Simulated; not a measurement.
Consider the redistribution: `[AlH2][O][SiH3]` + `[CH3][Al]([OH])[AlH2]` → `[CH3][Al]([OH])[SiH3]` + `[AlH2][O][AlH2]`.

Computed with an electronic-structure code on PBE0-D4/def2-TZVP structures; ΔE is electronic, products minus reactants. CBS: MP2 limit from def2 TZ/QZ plus the TZ coupled-cluster correction, frozen cores. DFT in def2-TZVPP. One conformer a species, not always the lowest.

`[AlH2][O][SiH3]`:

Cartesian coordinates in Å:
```
Al 0.560 -1.010 -1.470
O 0.071 -0.104 -0.141
Si -0.429 0.775 1.129
H 1.224 -2.418 -1.202
H 0.329 -0.401 -2.908
H 0.665 1.673 1.585
H -0.816 -0.118 2.254
H -1.605 1.603 0.753
```

`[CH3][Al]([OH])[AlH2]`:

Z-matrix (Å, degrees):
```
C
Al 1 1.951
H 1 1.093 2 111.5
H 1 1.095 2 111.3 3 120.7
H 1 1.095 2 111.3 3 -120.7
O 2 1.708 1 114.7 3 0.5
Al 2 2.604 1 125.3 3 -179.5
H 6 0.955 2 123.8 1 -179.8
H 7 1.598 2 122.4 1 -87.8
H 7 1.598 2 122.5 1 91.8
```

`[CH3][Al]([OH])[SiH3]`:

```xyz
11

C     0.821   -1.702    0.737
Al    0.578    0.045   -0.078
O     1.980    0.857   -0.600
Si   -1.605    1.136   -0.392
H     1.874   -1.992    0.761
H     0.267   -2.473    0.192
H     0.442   -1.714    1.764
H     1.958    1.719   -1.012
H    -2.529    0.293   -1.207
H    -2.290    1.377    0.913
H    -1.497    2.456   -1.078
```

`[AlH2][O][AlH2]`:

```xyz
7

Al    1.149   -1.213    0.188
O    -0.001    0.000    0.004
Al   -1.150    1.213   -0.187
H     0.650   -2.704    0.364
H     2.678   -0.807    0.177
H    -1.690    1.949    1.105
H    -1.637    1.563   -1.651
```

Is it downhill or uphill in electronic energy at CCSD(T)/CBS, and by how much? (Estimate.)

Computed: Downhill: ΔE = -64.8 kJ/mol.

What do these levels give: LDA (SPW92), revPBE-D4, B97M-V, r2SCAN0-D4, B2PLYP, CAM-B3LYP, CCSD/def2-SVP, HF/def2-TZVPP, CCSD(T)/def2-TZVPP, MP2/def2-QZVPP, SCS-MP2/def2-QZVPP, MP2/CBS(def2)? (An estimate is asked.)

The calculation gave: LDA (SPW92) -72.0, revPBE-D4 -68.7, B97M-V -72.6, r2SCAN0-D4 -68.1, B2PLYP -67.5, CAM-B3LYP -66.4, CCSD/def2-SVP -79.4, HF/def2-TZVPP -49.2, CCSD(T)/def2-TZVPP -65.8, MP2/def2-QZVPP -68.0, SCS-MP2/def2-QZVPP -63.5, MP2/CBS(def2) -67.9 kJ/mol.

Largest T1 diagnostic among the species: 0.013.

At CCSD(T), def2-SVP lies −16.2 kJ/mol from the extrapolated value and def2-TZVPP −1.0 kJ/mol. From BLYP to BHLYP (50 % exact exchange), in def2-TZVPP and without D4, ΔE moves by +9.0 kJ/mol.

Wall times of runs on species here (7 to 11 atoms): revPBE-D4/def2-TZVPP single point (4 runs), 0.65 to 2.9 s each; PBE-D4/def2-TZVPP single point (4 runs), 0.85 to 3.6 s each; r2SCAN0-D4/def2-TZVPP single point (4 runs), 1.4 to 6.5 s each; B97M-V/def2-TZVPP single point (4 runs), 2 to 13 s each; PBE0-D4/def2-TZVP relaxation (4 runs), 3.8 s to 3.6 min each; PBE0-D4/def2-TZVP vibrational analysis (4 runs), 22 s to 2.7 min each. They ran on 2 to 4 threads of various Arm Neoverse and Intel Xeon processors. The hosts were shared, so the times are rough. The program was a development build.
